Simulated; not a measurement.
Species: Ta+. Configuration: [Xe] 4f14 5d2.75 6s1 5f0.25 (fractional occupations, a model configuration). Method: scalar-relativistic Kohn-Sham, SOGGA, spin-polarised, spherical densities, point nucleus; open shells are filled with parallel spins first (spin-orbit coupling, left out, can overturn this in heavy ions); computed with a radial shooting solver on a logarithmic mesh with Libxc functionals.

Normalised radial functions P(r) = r R(r), r in bohr:

r           5p up    6p up
0.004588   0.0198   0.0063
0.007656   0.0446   0.0143
0.01288    0.0948   0.0303
0.02149    0.1741   0.0557
0.03614    0.2445   0.0782
0.06031    0.1648   0.0525
0.1014    -0.1742  -0.0560
0.1693    -0.3214  -0.1021
0.2847     0.2840   0.0926
0.4751     0.3783   0.1124
0.7991    -0.6863  -0.2270
1.333     -0.9476  -0.1570
2.243     -0.3341   0.3863
3.742     -0.0310   0.5643
6.295     -0.0004   0.2267
10.5      0.0000   0.0233
17.67     0.0000   0.0002
29.48      0.0000   0.0000

5p up: eigenvalue -48.983 eV, 3 radial nodes at r = 0.0804, 0.234, 0.584 bohr, <r> = 1.30 bohr, 90 % of the charge inside 1.90 bohr. 6p up (empty): eigenvalue -7.966 eV, 4 radial nodes at r = 0.0803, 0.233, 0.572, 1.58 bohr, <r> = 3.81 bohr, 90 % of the charge inside 5.59 bohr.

Run time: the calculation behind this took 0.64 s of wall time on one thread (processor not recorded).
